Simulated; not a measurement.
Geometry optimisation, RKS PBE0-D4/def2-SVP.

input.yaml

```yaml
crystal:
  periodic: [false, false, false]
  atoms:
    - { symbol: B, position_ang: [-0.78027, 2.86905, 0.42906] }
    - { symbol: Al, position_ang: [0.34324, 1.09725, 0.37221] }
    - { symbol: Si, position_ang: [2.66111, 0.71413, 1.06599] }
    - { symbol: B, position_ang: [3.44134, -1.04677, 0.85758] }
    - { symbol: H, position_ang: [-1.8331, 2.95072, -0.10271] }
    - { symbol: H, position_ang: [-0.4701, 3.84608, 1.01448] }
    - { symbol: H, position_ang: [-0.43333, -0.14627, -0.23324] }
    - { symbol: H, position_ang: [3.39937, 1.81032, 0.35455] }
    - { symbol: H, position_ang: [2.69355, 1.24289, 2.46964] }
    - { symbol: H, position_ang: [3.35016, -1.85986, 1.69768] }
    - { symbol: H, position_ang: [3.94213, -1.38219, -0.14786] }
basis:
  gaussian: { orbitals: def2-SVP }
hamiltonian:
  xc: pbe0
  dispersion: d4
relax:
  f_tol: 0.015
  max_steps: 40
```

Command:

```bash
$ dft run input.yaml --threads 2 --pin off --max-ram 3072MiB --backend cpu --events-out ev --progress --plain --runs-dir out
```

Task: Where does it end, and by what steps?

Result: The run ended unconverged. After 39 steps the energy has fallen by 2.254 eV; H5 moved furthest, 2.96 Å. Parted: Si3–H8. Joined: B1–Si3, B1–H8, Al2–B4, Al2–H5.

| step | energy less start (eV) | largest force component (eV/Å) | accepted |
| --- | --- | --- | --- |
| 0 | 0.0000 | 1.195 | yes |
| 2 | -0.2074 | 0.230 | yes |
| 4 | -0.2505 | 0.262 | yes |
| 6 | -0.3206 | 0.579 | yes |
| 8 | -0.4077 | 0.165 | yes |
| 10 | -0.3561 | 0.779 | no |
| 12 | -0.4389 | 0.089 | yes |
| 14 | -0.4458 | 0.199 | yes |
| 16 | -0.4830 | 0.374 | yes |
| 18 | -0.5573 | 0.346 | yes |
| 20 | -0.6086 | 0.320 | yes |
| 22 | -0.6536 | 0.345 | yes |
| 24 | -0.7296 | 0.268 | yes |
| 26 | -0.8540 | 0.496 | yes |
| 28 | -1.2525 | 0.674 | yes |
| 30 | -1.5773 | 0.550 | yes |
| 32 | -1.7469 | 0.722 | yes |
| 34 | -2.0021 | 0.445 | yes |
| 36 | -2.1492 | 0.324 | yes |
| 38 | -2.2330 | 0.339 | yes |
| 39 | -2.2536 | 0.499 | yes |

```xyz
11
Properties=species:S:1:pos:R:3
B 1.065 2.347 0.550
Al 0.588 0.283 0.559
Si 2.632 1.308 1.401
B 2.619 -0.455 0.687
H 0.816 1.702 -0.557
H 0.007 2.254 1.224
H -0.832 -0.375 0.375
H 1.274 3.491 0.140
H 2.994 1.566 2.827
H 3.092 -1.515 1.033
H 2.061 -0.509 -0.462
```

Run time: 78 s on 2 threads of Arm Neoverse V2, with other jobs on the host, peak memory 0.2 GiB.
